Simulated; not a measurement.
A geometry relaxed with PBE0-D4/def2-TZVP, charge 1, multiplicity 1:

```xyz
8

C      0.7589     0.0257    -0.0049
N     -0.7373    -0.0250     0.0047
H      1.1284    -0.8098    -0.5949
H      1.1129    -0.0477     1.0208
H      1.0691     0.9695    -0.4471
H     -1.1194     0.0409    -0.9415
H     -1.0790    -0.8979     0.4132
H     -1.1337     0.7442     0.5496
```

Write the SMILES and the bond lengths and angles.

`C[NH3+]`
Bonds (Å): C1–N2 1.497, C1–H3 1.087, C1–H4 1.087, C1–H5 1.087, N2–H6 1.023, N2–H7 1.023, N2–H8 1.023. Bond angles (°): N2–C1–H3 108.5, N2–C1–H4 108.5, N2–C1–H5 108.5, H3–C1–H4 110.4, H3–C1–H5 110.4, H4–C1–H5 110.4, C1–N2–H6 111.4, C1–N2–H7 111.4, C1–N2–H8 111.4, H6–N2–H7 107.4, H6–N2–H8 107.4, H7–N2–H8 107.4.
